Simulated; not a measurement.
Consider the ligand exchange at a B–C bond: `CBCBC` + H₂S → `CBS` + `CBC`.

Computed with an electronic-structure code on PBE0-D4/def2-TZVP structures; ΔE is electronic, products minus reactants. CCSD(T)/CBS is the MP2 limit (def2-TZVPP, def2-QZVPP) plus CCSD(T) − MP2 in def2-TZVPP, frozen cores. This one scheme is used for every species. DFT in def2-TZVPP. B3LYP here is the variant with VWN-RPA as its local correlation; programs differ in this. HSE06 is defined as in plane-wave codes. One conformer a species, not always the lowest.

```
             level  ΔE (kJ/mol)  difference from CCSD(T)/CBS
       LDA (SPW92)        -79.2                         -2.9
            PBE-D4        -80.4                         -4.1
         r2SCAN-D4        -80.6                         -4.3
            B97M-V        -80.0                         -3.7
           PBE0-D4        -79.2                         -2.9
          B3LYP-D4        -78.6                         -2.3
        r2SCANh-D4        -80.3                         -4.0
        r2SCAN0-D4        -79.7                         -3.4
          HSE06-D4        -79.4                         -3.1
          BHLYP-D4        -78.2                         -1.9
      CAM-B3LYP-D4        -76.8                         -0.5
           ωB97X-V        -76.6                         -0.3
           ωB97M-V        -75.5                          0.8
            B2PLYP        -81.2                         -4.9
          PBE-QIDH        -80.0                         -3.7
               PBE        -82.8                         -6.5
            revPBE        -84.0                         -7.7
              BLYP        -83.4                         -7.1
            r2SCAN        -81.7                         -5.4
              PBE0        -81.5                         -5.2
           r2SCANh        -81.4                         -5.1
           r2SCAN0        -81.0                         -4.7
             HSE06        -81.6                         -5.3
             BHLYP        -80.7                         -4.4
         CAM-B3LYP        -79.3                         -3.0
RPA@PBE/def2-TZVPP        -74.4                          1.9
       HF/def2-SVP        -82.6                         -6.3
      MP2/def2-SVP        -83.6                         -7.3
     CCSD/def2-SVP        -81.8                         -5.5
  CCSD(T)/def2-SVP        -82.7                         -6.4
    MP2/def2-TZVPP        -78.6                         -2.3
SCS-MP2/def2-TZVPP        -78.0                         -1.7
   CCSD/def2-TZVPP        -75.6                          0.7
CCSD(T)/def2-TZVPP        -76.5                         -0.2
     HF/def2-QZVPP        -78.6                         -2.3
    MP2/def2-QZVPP        -78.1                         -1.8
SCS-MP2/def2-QZVPP        -77.6                         -1.3
      HF/CBS(def2)        -78.4                         -2.1
     MP2/CBS(def2)        -78.4                         -2.1
    CCSD/CBS(def2)        -75.4                          0.9
       CCSD(T)/CBS        -76.3                            0
```

Largest T1 diagnostic among the species: 0.013.

At CCSD(T), def2-SVP lies −6.3 kJ/mol from the extrapolated value and def2-TZVPP −0.2 kJ/mol. The D4 term adds +3.5 kJ/mol with B3LYP and +2.3 kJ/mol with PBE0; it sums over pairs of atoms, weighted by their polarisabilities, and B3LYP, whose exchange is more repulsive, gets the larger term. Leaving LDA and LC-ωPBE aside and taking each functional with its dispersion term where it has one, the values spread over 5.7 kJ/mol, from B2PLYP to ωB97M-V. LDA lies +3.7 kJ/mol from PBE without D4.

CCSD(T)/CBS has its own doubt, a few kJ/mol and more with outer-core shells, so smaller differences from it don't rank the levels.

Wall-clock times of runs on species here (3 to 15 atoms): LC-wPBE/def2-TZVPP single point, 1.8 s on 4 threads; CAM-B3LYP-D4/def2-TZVPP single point (4 runs), 0.25 to 3.5 s each on 2 to 4 threads; r2SCAN-D4/def2-TZVPP single point (4 runs), 0.45 to 4.1 s each on 2 to 4 threads; wB97X-V/def2-TZVPP single point (4 runs), 0.45 to 7.5 s each on 2 to 4 threads; CCSD(T)/def2-QZVPP single point, 8 s on 2 threads; PBE0-D4/def2-TZVP vibrational analysis (4 runs), 2.9 s to 2 min each on 2 to 4 threads. The processor was Intel Xeon 6975P-C (where recorded). Some hosts were shared, so the times are rough. The program was a development build.
